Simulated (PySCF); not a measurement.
Input for PySCF:
```python
from pyscf import gto, scf, mp

mol = gto.Mole()
mol.atom = '''
    N    -1.098185    0.248837    0.182049
    C     0.114465   -0.303545    0.214560
    O     1.099133    0.032439   -0.419007
    H    -1.792559   -0.180102    0.790356
'''
mol.basis = '6-311g**'
mol.charge = 0
mol.spin = 2
mol.verbose = 4
mol.build()

mf = scf.UHF(mol)
mf.kernel()

pt = mp.MP2(mf, frozen=3)
pt.kernel()
print('E(MP2) = %.10f' % pt.e_tot)
```

**Question.** What total energy does MP2/6-311G** (PySCF) give?

**Answer.** -168.1403 Eh

**Question.** What MP2 correlation energy does MP2/6-311G** give?

**Answer.** -0.4378 Eh

**Question.** Estimate the SCF-reference dipole moment that MP2/6-311G** returns for this input.

**Answer.** 2.88 D

**Question.** Give the SCF-reference <S^2> at the level MP2/6-311G**.

**Answer.** 2.143

**Question.** Estimate the nuclear repulsion energy that MP2/6-311G** returns for this input.

**Answer.** 57.0536 Eh

These values belong to the state on which the SCF converged, which isn't shown to be the lowest.
